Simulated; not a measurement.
Candidate structures and what became of them. C2H9NSi2. Multiplicity 1 throughout.

A. NC[SiH2]C[SiH]
B. N[C@@H]1C[SiH2][SiH2]1
C. CC[Si@H]1N[SiH2]1
D. CC/[SiH]=[SiH]/N
E. C[SiH2]/C=N/[SiH3]
F. C[SiH2]NC=[SiH2]
G. CN1[SiH2][C@H]1[SiH3]

Which candidates end with the intended bonds (PBE0/def2-TZVP, restricted)?

B, C, D, E, F, G. The others end as: A → formed Si–Si, Si–H (bonds: 4 C–H, 1 C–N, 3 C–Si, 2 H–N, 4 H–Si, 1 Si–Si).

```csv
,first stationary point,ΔE (kcal/mol)
A,minimum,38.9
B,minimum,24.0
C,minimum,0.0
D,saddle of order 3 (Cs; mode on H; against the end: Si–Si 2.14 against 2.20 Å; sorted bond angles differing by up to 10°; C–C–Si–Si torsions 180° against 158°),20.7
E,"saddle of order 1 or more (Cs; mode on H; against the end: another conformation, C–Si–C–N torsions 180° against 111°)",17.2
F,"saddle of order 2 (Cs; mode on H; against the end: another conformation, Si–C–N–Si torsions 180° against 155°)",27.9
G,minimum,39.7
```

A symmetric start tends to keep its symmetry and may stop on a saddle point; such points were followed down their imaginary modes. ΔE is the electronic energy of the final structure above the lowest one found. Bonds are judged by distance (1.2 times the sum of covalent radii, 1.32 for bridging hydrogen, 1.5 where pieces are held stiffly; atoms across a flat four-ring of two O, N, S or halogen bridges, and doubly bridged s-block atoms, are not joined). These are local relaxations, not a global search. Each isomer stands in the conformation that its start led to.
